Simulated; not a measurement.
Reactions of `N[CH]1[CH2][Al]1[F]`.

Gas-phase electronic energies from the program, PBE0-D4/def2-TZVP geometries. CBS: MP2 limit from def2 TZ/QZ plus the TZ coupled-cluster correction, frozen cores. This one scheme is used for every species, atoms too. Open shells (•) are unrestricted, without spin–orbit coupling. Spin–orbit coupling would lower the free atoms: a little for Al, C, F. Each species was taken in one conformer, which may not be the lowest.

(1) Order these by ΔE at CCSD(T)/CBS, lowest first. (Estimate.)
A. `N[CH]1[CH2][Al]1[F]` → Al• + 2 C• + F• + 5 H• + N•
B. `N[CH]1[CH2][Al]1[F]` → `FC[N]1[CH2][AlH]1`
C. `N[CH]1[CH2][Al]1[F]` → `C[C]1(F)[NH][AlH]1`
D. `N[CH]1[CH2][Al]1[F]` → `N/C=[CH]/[AlH][F]`

Largest T1 diagnostic: 0.018, for Al•.

## Answers

(1) D (-1.68 eV), C (+1.14 eV), B (+1.56 eV), A (+38.13 eV).

Wall-clock times of runs on species here (10 atoms): PBE0-D4/def2-TZVP relaxation (4 runs), 17 to 35 s each; PBE0-D4/def2-TZVP vibrational analysis, 1.8 min. They ran on 4 threads of Arm Neoverse V2. The hosts were shared with other jobs. The program was a development build.
